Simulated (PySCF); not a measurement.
Compound: C8H11P.
Z-matrix (Å and degrees, PBE0-D3(BJ)/def2-SVP geometry), rows numbered from 1:
```
C 
C   1  1.3385
C   2  1.4666  1  125.47
C   3  1.3649  2  124.63  1   -28.48
P   4  1.7924  3  110.35  2   172.04
C   5  1.8118  4   91.12  3    10.02
C   6  1.4967  5  123.14  4   176.96
C   6  1.3639  5  109.76  4    -9.37
C   8  1.4965  3  121.56  2     0.27
H   1  1.0940  2  121.31  3    -2.56
H   1  1.0928  2  121.30  3   178.10
H   2  1.0961  1  118.34  3   179.66
H   4  1.0911  3  124.23  2    -1.35
H   5  1.4296  4  101.72  3   111.40
H   7  1.1020  6  111.34  5  -128.86
H   7  1.1034  6  111.98  5   111.10
H   7  1.0995  6  111.66  5    -8.89
H   9  1.1034  8  111.38  3    67.15
H   9  1.1018  8  111.33  3   -51.97
H   9  1.0980  8  111.67  3  -172.64
```

Probes without a nucleus sit at each ring's centroid and 1 Å off its mean plane on both sides; NICS is minus the shielding there, NICSzz its component along the normal. Level: GIAO PBE0/pcSseg-1 (PySCF, non-relativistic, gas phase) on the PBE0-D3(BJ)/def2-SVP geometry, one conformer.

Ring bond lengths (Å), with Mayer bond orders in brackets: C3–C4 1.365 (1.67), C4–P5 1.792 (1.02), P5–C6 1.812 (1.01), C6–C8 1.364 (1.68), C8–C3 1.472 (1.08).

Q: Give the NICS values of each ring in ppm.

A: 
```json
{"ring": "C3–C4–P5–C6–C8", "type": "5-membered ring with P; bonds drawn aromatic by RDKit's count", "NICS(0)": "-4.7", "NICS(1), two faces": "-5.9 / -6.3", "NICS(1)zz, two faces": "-11.8 / -9.8", "rms pucker (Å)": "0.05", "centre to ring atoms, mean (Å)": "1.32"}
```

Q: What can be read from them?

A: 
- C3–C4–P5–C6–C8: mean NICS(1)zz -10.8 ppm, shielded. A hydrogen on P5, outside the ring, lies 2.05 Å from a NICS(1) probe. The ring is puckered (0.05 Å rms).

Q: What does the geometric index give? HOMA takes Krygowski's 1993 parameters.

A: 
- C3–C4–P5–C6–C8: HOMA 0.06; the largest term is that of C8–C3, α(R − Ropt)² = 1.84.

Q: At the second NICS(1) probe listed for ring C3–C4–P5–C6–C8, 1 Å off the ring, how large is the induced field along the normal in 7.05 T applied along it?

A: NICSzz × B0 = -9.8 ppm × 7.05 T = -69 μT, against the applied field.

Q: What are the shieldings of the ring atoms and their hydrogens in the same run (means over atoms taken as equivalent)?

A: 
```
atoms                 environment  σ isotropic (ppm)  principal values of the symmetric part, first atom (ppm)
   C3     unsaturated ring carbon               25.4                                        -72.5, 24.8, 123.9
   C4  unsaturated ring CH carbon               56.6                                        -37.9, 43.1, 164.6
   P5             ring phosphorus              362.8                                       268.5, 370.5, 449.4
   C6     unsaturated ring carbon               39.6                                        -51.4, 23.4, 146.7
   C8     unsaturated ring carbon               34.8                                        -67.3, 37.5, 134.1
  H13          hydrogen on carbon              24.54                                          22.2, 24.6, 26.9
  H14      hydrogen on phosphorus              25.79                                          21.4, 24.0, 31.9
```

Q: How do the values depend on the level or the medium?

A: 
| level | NICS(0), C3–C4–P5–C6–C8 | mean NICS(1)zz, C3–C4–P5–C6–C8 |
| --- | --- | --- |
| PBE0/pcSseg-1, gas | -4.7 | -10.8 |
| WP04/pcSseg-1, gas | -4.4 | -9.1 |
| PBE0/pcSseg-1, IEF-PCM cyclohexane | -4.7 | -10.8 |

The geometry is the same throughout; the continuum's cavity takes Bondi-type radii × 1.2.

Wall times with 20 atoms in the input: WP04/pcSseg-1 NMR shielding, 44 s; PBE0/pcSseg-1 NMR shielding (2 runs), 52 to 67 s each. They ran on one thread of Arm Neoverse V1. Each time covers all that its run computed. The hosts were shared, so the times are rough.
